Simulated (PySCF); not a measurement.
The aim was a calculation of CHF3O3S, triplet, at the geometry of the source list (a higher spin typed on purpose: for a closed-shell molecule this is an excited state) (in this run its highest filled SCF level lies above zero, so its values depend strongly on the basis, on diffuse functions most of all) with PySCF with B3LYP/STO-3G.

Here is a job for PySCF.
```python
from pyscf import gto, scf, dft

mol = gto.M(
    atom='''
O 
S  1 1.581577
O  2 1.420552 1 109.014483
O  2 1.411918 3 121.528935 1 -129.034440
C  2 1.865477 4 108.225721 1 -105.656234
F  5 1.320602 2 111.084993 4 -69.229721
F  5 1.321016 6 109.525874 2 -121.959606
F  5 1.328896 6 1.905649 7 -119.168153
H  1 0.961360 2 112.690249 4 144.558299
''',
    basis='sto-3g',
    charge=0,
    spin=2,
    verbose=4,
)

mf = dft.UKS(mol)
mf.xc = 'b3lyp'
mf.kernel()
mf.analyze()
```

What the program printed (banner, timings and long lists left out):

```
PySCF version 2.14.0

[INPUT] verbose = 4
[INPUT] num. atoms = 9
[INPUT] num. electrons = 74
[INPUT] charge = 0
[INPUT] spin (= nelec alpha-beta = 2S) = 2
[INPUT] symmetry False subgroup None
[INPUT] Mole.unit = angstrom
[INPUT] Symbol           X                Y                Z      unit          X                Y                Z       unit  Magmom
[...]
nuclear repulsion = 1503.13665089299
number of shells = 27
number of NR pGTOs = 135
number of NR cGTOs = 45
basis = sto-3g
ecp = {}

******** <class 'pyscf.dft.uks.UKS'> ********
method = UKS
initial guess = minao
damping factor = 0
level_shift factor = 0
DIIS = <class 'pyscf.scf.diis.CDIIS'>
diis_start_cycle = 1
diis_space = 8
diis_damp = 0
SCF conv_tol = 1e-09
SCF conv_tol_grad = None
SCF max_cycles = 50
direct_scf = True
direct_scf_tol = 1e-13
number electrons alpha = 38  beta = 36
XC library pyscf.dft.libxc version 7.1.2
    S. Lehtola, C. Steigemann, M. J. T. Oliveira, and M. A. L. Marques,  SoftwareX 7, 1–5 (2018)
XC functionals = b3lyp
    P. J. Stephens, F. J. Devlin, C. F. Chabalowski, and M. J. Frisch,  J. Phys. Chem. 98, 11623 (1994)
radial grids:
    Treutler-Ahlrichs [JCP 102, 346 (1995); DOI:10.1063/1.469408] (M4) radial grids

becke partition: Becke, JCP 88, 2547 (1988); DOI:10.1063/1.454033
pruning grids: <function nwchem_prune>
grids dens level: 3
symmetrized grids: False
atomic radii adjust function: <function treutler_atomic_radii_adjust>
small_rho_cutoff = 0
Set gradient conv threshold to 3.16228e-05
tot grids = 127840
init E= -317.569713786146

cycle= 1 E= -167.190341290245  delta_E=  150  |g|=  3.4  |ddm|= 1.55e+03
cycle= 2 E= -164.26019825436  delta_E= 2.93  |g|= 2.39  |ddm|=  491

cycle= 3 E= -150.631814545238  delta_E= 13.6  |g|= 2.58  |ddm|=  232
cycle= 4 E= -172.993203386949  delta_E= -22.4  |g|= 1.32  |ddm|=  222
cycle= 5 E= -173.526170599705  delta_E= -0.533  |g|= 1.05  |ddm|=  318

cycle= 6 E= -175.02275961603  delta_E= -1.5  |g|= 0.256  |ddm|=  244
cycle= 7 E= -175.05452287539  delta_E= -0.0318  |g|= 0.213  |ddm|= 47.8
cycle= 8 E= -175.084008597638  delta_E= -0.0295  |g|= 0.0309  |ddm|= 13.5
cycle= 9 E= -175.08549587033  delta_E= -0.00149  |g|= 0.0232  |ddm|=  3.9
cycle= 10 E= -175.085831709935  delta_E= -0.000336  |g|= 0.0174  |ddm|= 1.16
cycle= 11 E= -175.086335926105  delta_E= -0.000504  |g|= 0.0052  |ddm|= 2.52
cycle= 12 E= -175.086371113253  delta_E= -3.52e-05  |g|= 0.00205  |ddm|= 0.844
cycle= 13 E= -175.086379020845  delta_E= -7.91e-06  |g|= 0.000945  |ddm|= 0.58
[...]
converged SCF energy = -175.086382535877  <S^2> = 2.0141049  2S+1 = 3.0093885
Total Energy =                        -175.086382535877192
[...]
spin_pop of  1 S 3s        0.02777
spin_pop of  1 S 2px       0.00004
spin_pop of  1 S 2py       0.00009
spin_pop of  1 S 2pz       0.00002
spin_pop of  1 S 3px       0.05739
spin_pop of  1 S 3py       0.04754
spin_pop of  1 S 3pz       0.01829
spin_pop of  2 O 1s        0.00000
spin_pop of  2 O 2s        0.00105
spin_pop of  2 O 2px       0.01804
spin_pop of  2 O 2py       0.01144
spin_pop of  2 O 2pz       0.02147
spin_pop of  3 O 1s        0.00000
spin_pop of  3 O 2s        0.00222
spin_pop of  3 O 2px       0.00869
spin_pop of  3 O 2py       0.07655
spin_pop of  3 O 2pz      -0.00218
spin_pop of  4 C 1s       -0.00000
spin_pop of  4 C 2s        0.07138
spin_pop of  4 C 2px       0.25340
spin_pop of  4 C 2py      -0.00729
spin_pop of  4 C 2pz       0.06868
spin_pop of  5 F 1s       -0.00029
spin_pop of  5 F 2s        0.00713
spin_pop of  5 F 2px       0.15054
spin_pop of  5 F 2py       0.20040
spin_pop of  5 F 2pz       0.29623
spin_pop of  6 F 1s        0.00000
spin_pop of  6 F 2s        0.00166
spin_pop of  6 F 2px       0.01424
spin_pop of  6 F 2py      -0.00365
spin_pop of  6 F 2pz       0.01835
spin_pop of  7 F 1s       -0.00046
spin_pop of  7 F 2s        0.00258
spin_pop of  7 F 2px       0.15997
spin_pop of  7 F 2py       0.18567
spin_pop of  7 F 2pz       0.29939
spin_pop of  8 H 1s       -0.00151
 ** Mulliken Spin Density (per atom)  **
spin density of  0 O =     -0.00488
spin density of  1 S =      0.15119
spin density of  2 O =      0.05201
spin density of  3 O =      0.08527
spin density of  4 C =      0.38616
spin density of  5 F =      0.65400
spin density of  6 F =      0.03060
spin density of  7 F =      0.64715
spin density of  8 H =     -0.00151
 ** Mulliken pop alpha/beta on meta-lowdin orthogonal AOs **
 ** Mulliken pop       alpha | beta **
In total            38.00000 | 36.00000
 ** Mulliken atomic charges   ( Nelec_alpha | Nelec_beta ) **
charge of  0O =     -0.39396  (     4.19454      4.19942 )
charge of  1S =      1.10119  (     7.52500      7.37381 )
charge of  2O =     -0.65509  (     4.35355      4.30154 )
charge of  3O =     -0.62908  (     4.35718      4.27191 )
charge of  4C =     -1.35732  (     3.87174      3.48558 )
charge of  5F =      0.99216  (     4.33092      3.67692 )
charge of  6F =     -0.15285  (     4.59173      4.56113 )
charge of  7F =      0.98844  (     4.32936      3.68221 )
charge of  8H =      0.10651  (     0.44599      0.44750 )
Dipole moment(X, Y, Z, Debye): 10.24256,  8.73968, -1.84325
```

**Question.** What went wrong, and how is it mended?

**Answer.** The angle in row 8 of the Z-matrix is in radians. The run ends without an error, but with the wrong result: -175.08638 Eh against -949.03666 Eh for the correct input (773.95 Eh). Signs: nuclear repulsion 1503.14 Eh in place of 570.32 Eh. Mend: give it in degrees.
```diff
 F  5 1.321016 6 109.525874 2 -121.959606
-F  5 1.328896 6 1.905649 7 -119.168153
+F  5 1.328896 6 109.185637 7 -119.168153
 H  1 0.961360 2 112.690249 4 144.558299
```
